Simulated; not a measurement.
All-electron atom: the beryllium ion Be3+ in 1s1 (the NIST ground configuration).

Calculated with a radial shooting solver on a logarithmic mesh with Libxc functionals: scalar-relativistic Kohn-Sham, PBE, spin-polarised, spherical densities, point nucleus; open shells are filled with parallel spins first.

Energy parts (hartree):
| part | energy |
|---|---|
| total | -7.98248 |
| kinetic | 7.97968 |
| electron-nucleus | -15.98065 |
| Hartree | 1.24421 |
| exchange-correlation | -1.22572 |

Orbitals (lengths in bohr, moments of r in powers of bohr; <r^-3> diverges for s and p1/2):
orbital  occ.  eigenvalue (hartree)     <r>  <1/r>  <r^-3>
1s up       1              -7.07651  0.3776  3.995       -

The highest occupied level is 1s up at -192.56 eV. Spin moment in Bohr magnetons: 1. The density falls to 0.001 e/bohr^3 at r = 1.26 bohr. For comparison, the ionisation energy in NIST's Atomic Spectra Database is 217.72 eV (theoretical). In exact Kohn-Sham theory the highest level is minus the ionisation energy, but local and semilocal functionals leave it too shallow, through self-interaction and a potential that decays too fast; potentials with the right tail come closer. Summed over all electrons, <r^2> = 0.1911 bohr^2, which gives a Langevin (diamagnetic) susceptibility term of -0.151 x 10^-6 cm^3/mol.

The calculation behind this took 0.04 s of wall time on one thread (processor not recorded).
